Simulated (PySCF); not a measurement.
Screening by computed properties: pick the candidate that meets the target.

Species are written as SMILES; each is one conformer at its optimised geometry, gas phase, non-relativistic unless stated. Electronic properties by PySCF.

The conformers computed, where there is a choice (atom-mapped SMILES and torsion angles):
- `[CH3:1][C:2](=[O:3])[O:4][C:5]([CH3:6])([CH3:7])[SiH2:8][OH:9]`: C1–C2–O4–C5 -175°, C2–O4–C5–C6 84°, O4–C5–Si8–O9 99°, H–O9–Si8–C5 -68°
- `[CH2:1]=[CH:2][CH2:3][Si@H:4]([PH2:5])[Si:6]([F:7])([F:8])[F:9]`: C1–C2–C3–Si4 94°, C2–C3–Si4–P5 56°, C3–Si4–Si6–F7 84°, H–P5–Si4–C3 -84°, H–P5–Si4–C3 -177°
- `[CH3:1][C:2]1=[C:3]([F:4])[P@:5]1(=[O:6])[CH2:7][CH2:8][CH2:9][OH:10]`: C3–P5–C7–C8 121°, P5–C7–C8–C9 -57°, C7–C8–C9–O10 51°, H–O10–C9–C8 76°
- `[CH3:1][O:2][CH2:3][P@@H:4](=[S:5])[C:6]([F:7])=[C:8]([F:9])[F:10]`: C1–O2–C3–P4 -67°, O2–C3–P4–S5 102°, C3–P4–C6–F7 129°
- `[CH3:1][O:2][C:3]1=[C:4]([F:5])[P+:6]([CH3:7])([CH3:8])[CH:9]=[CH:10]1`: C1–O2–C3–C4 0°
- `[O:1]=[CH:2][c:3]1[cH:4][c:5]([SiH3:6])[n:7][n:8]1[CH:9]1[CH2:10][CH2:11]1`: O1–C2–C3–C4 180°, N7–N8–C9–C10 35°
- `[NH2:1][CH2:2][CH2:3][C:4]1=[CH:5][SiH2:6][CH:7]=[CH:8][O:9]1`: N1–C2–C3–C4 179°, C2–C3–C4–C5 98°, H–N1–C2–C3 59°, H–N1–C2–C3 -60°

The conformers of `N#C[C@@H]1CCO[SiH2]CC1` aren't listed.

Question: Wanted: HOMO–LUMO gap below 6.3 eV (PBE0/pcSseg-1) and HOMO energy below -10 eV (PBE0/pcSseg-1), at GFN2-xTB geometries. Which candidate meets both?
A. `O1[SiH2]CC[C@H](C#N)CC1`
B. `[Si](F)([Si@@H](P)CC=C)(F)F`
C. `CC1=C(F)[P@]1(=O)CCCO`
D. `COC1=C(F)[P+](C)(C)C=C1`
E. `CC(=O)OC(C)(C)[SiH2]O`
F. `FC(F)=C([P@@H](COC)=S)F`

Answer: D. Computed values:
| species | HOMO–LUMO gap | HOMO energy |
| --- | --- | --- |
| COC1=C(F)[P+](C)(C)C=C1 | 4.57 eV | -10.90 eV |
| FC(F)=C([P@@H](COC)=S)F | 6.07 eV | -6.89 eV |
| [Si](F)([Si@@H](P)CC=C)(F)F | 6.61 eV | -7.65 eV |
| CC1=C(F)[P@]1(=O)CCCO | 7.62 eV | -7.23 eV |
| CC(=O)OC(C)(C)[SiH2]O | 7.82 eV | -7.82 eV |
| O1[SiH2]CC[C@H](C#N)CC1 | 8.40 eV | -7.94 eV |

Question: Wanted: dipole moment between 1.15 D and 2 D (PBE0/pcSseg-1) and smallest rotational constant below 0.8 GHz (GFN2-xTB), at GFN2-xTB geometries. Which candidate meets both?
A. `NCCC1=C[SiH2]C=CO1`
B. `CC(=O)OC(C)(C)[SiH2]O`
C. `O=Cc1cc([SiH3])nn1C1CC1`
D. `CC1=C(F)[P@]1(=O)CCCO`
E. `C([Si@@H]([Si](F)(F)F)P)C=C`

Answer: A. Computed values:
| species | dipole moment | smallest rotational constant |
| --- | --- | --- |
| O=Cc1cc([SiH3])nn1C1CC1 | 1.08 D | 0.487 GHz |
| NCCC1=C[SiH2]C=CO1 | 1.23 D | 0.626 GHz |
| C([Si@@H]([Si](F)(F)F)P)C=C | 2.70 D | 0.571 GHz |
| CC(=O)OC(C)(C)[SiH2]O | 3.15 D | 0.897 GHz |
| CC1=C(F)[P@]1(=O)CCCO | 3.94 D | 0.713 GHz |

Timing: 8 timed runs behind this (PBE0/pcSseg-1 NMR shielding; inputs of 16 to 21 atoms) took 33 s to 2.8 min of wall time each (median 59 s), on one thread of various Arm Neoverse and Intel Xeon processors (where recorded). Some hosts were shared with other jobs, which can slow a run.
